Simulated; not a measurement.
The numbers below are computed, except where a source is named.
Neutral seaborgium, 106 electrons, occupied as [Rn] 5f14 6d(up 2.5, down 1.5) 7s2 (fractional occupations, a model configuration).

Level of theory: scalar-relativistic Kohn-Sham, LDA (Slater exchange, Perdew-Wang correlation), spin-polarised, spherical densities, point nucleus (a radial shooting solver on a logarithmic mesh with Libxc functionals).

Energy parts (hartree):
total: -40514.7616
kinetic: 51859.6068
electron-nucleus: -106456.5556
Hartree: 14678.3177
exchange-correlation: -596.1305

Orbitals (lengths in bohr, moments of r in powers of bohr):
orbital  occ.  eigenvalue (hartree)       <r^4>
1s down     1             -6115.554   8.676e-08
1s up       1             -6115.554   8.676e-08
2s up       1             -1212.289  0.00001098
2s down     1             -1212.289  0.00001098
2p up       3             -940.5207  0.00001217
2p down     3             -940.5201  0.00001217
3s up       1             -319.4395   0.0003890
3s down     1             -319.4392   0.0003890
3p up       3             -246.4124   0.0005387
3p down     3             -246.4121   0.0005387
3d up       5             -197.6663   0.0004274
3d down     5             -197.6658   0.0004274
4s up       1             -88.09592    0.007385
4s down     1             -88.09537    0.007385
4p up       3             -64.45409     0.01142
4p down     3             -64.45355     0.01142
4d up       5             -45.89152     0.01391
4d down     5             -45.89090     0.01391
4f up       7             -27.85279     0.01325
4f down     7             -27.85221     0.01325
5s up       1             -21.39757      0.1125
5s down     1             -21.39637      0.1125
5p up       3             -13.65805      0.2007
5p down     3             -13.65693      0.2007
5d up       5              -7.09276      0.3667
5d down     5              -7.09147      0.3664
6s up       1              -3.36652       2.394
6s down     1              -3.35973       2.383
6p up       3              -1.49458       6.735
6p down     3              -1.48194       6.689
5f up       7              -1.09312       1.479
5f down     7              -1.08947       1.463
7s up       1              -0.26733       155.8
7s down     1              -0.25356       164.9
6d up     2.5              -0.14952       88.45
6d down   1.5              -0.13343       97.18

The highest occupied level is 6d down at -3.631 eV. Summed over all electrons, <r^2> = 85.53 bohr^2, which gives a Langevin (diamagnetic) susceptibility term of -67.7 x 10^-6 cm^3/mol. Spin moment in Bohr magnetons: 1.

The run behind this took 0.55 s (wall time) on one thread (processor not recorded).
